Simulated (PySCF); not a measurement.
Planning a geometry optimisation on Rh(C5H4NH2)(CO)2, `N[c-]12->[Rh+]345(<-[C-]#[O+])(<-[C-]#[O+])<-[cH]([cH]->3[cH]->41)[cH]->52`.

Method: PBE0-D3(BJ)/def2-SVP geometry optimisation, gas phase, def2 core potentials past Kr (PySCF 2.14.0). Work: geometry optimisation from a GFN2-xTB start shaken at random, density fitting. The input is one job of a driver script: a line of settings, then coordinates in Å.

Input:
```
{"job": {"xc": "PBE0", "basis": "def2-SVP", "d3": "d3bj", "grid": 1, "maxiter": 30, "shake": 0.03, "kind": "geom"}, "charge": 0, "multiplicity": 1}
Rh     0.171000    -0.487960    -1.068490
C     -0.276970     0.797980     0.946340
N     -0.822430     2.073030     1.131280
C     -0.963870    -0.374000     0.783010
C     -0.211080    -1.531290     0.804450
C      1.112710    -0.997520     0.748630
C      1.115790     0.415670     0.912170
H     -0.063890     2.793370     1.459630
H     -1.694510     2.161500     1.600140
H     -2.138610    -0.410540     1.001540
H     -0.526910    -2.550640     0.980440
H      2.035460    -1.602230     0.916540
H      1.854860     1.084470     1.072130
C      1.260210    -0.875600    -2.386210
O      2.009280    -1.178210    -3.267260
C     -1.084880     0.195740    -2.354290
O     -1.804710     0.485630    -3.219810
```

Hardware: an Arm Neoverse V1 with one thread (shared host). PySCF's memory limit was set to 2320 MB.

How large is the basis?

201 functions.

How long does the run take?

About 12 min. The run took 26 energy-and-gradient evaluations and 202 SCF cycles, 28 s an evaluation on average.

How much memory does it need at the peak?

About 0.97 GiB. Peak memory is the resident size of the whole Python process, interpreter and libraries included.

The output:
```
step   0  E = -585.23742452  max force = 0.145855
step   1  E = -585.28157971  max force = 0.020449
step   2  E = -585.28556522  max force = 0.011453
step   3  E = -585.28733177  max force = 0.006524
step   4  E = -585.28804086  max force = 0.003037
step   5  E = -585.28818217  max force = 0.001589
step   6  E = -585.28826403  max force = 0.001126
step   7  E = -585.28829666  max force = 0.001057
step   8  E = -585.28832917  max force = 0.000897
step   9  E = -585.28835074  max force = 0.000599
... (6 lines left out)
step  16  E = -585.28854775  max force = 0.001221
step  17  E = -585.28858665  max force = 0.001461
step  18  E = -585.28859922  max force = 0.001314
step  19  E = -585.28857327  max force = 0.001275
step  20  E = -585.28856680  max force = 0.001180
step  21  E = -585.28857729  max force = 0.001321
step  22  E = -585.28858540  max force = 0.001091
step  23  E = -585.28859136  max force = 0.000602
step  24  E = -585.28859643  max force = 0.000302
step  25  E = -585.28860142  max force = 0.000251
optimisation converged
```

Energies in Eh; «max force» is the largest Cartesian gradient component in Eh/bohr.

The host was shared with other jobs, so the times are rough.

The run converged: final energy -585.28860 Eh after 25 steps; dipole 4.70 D.
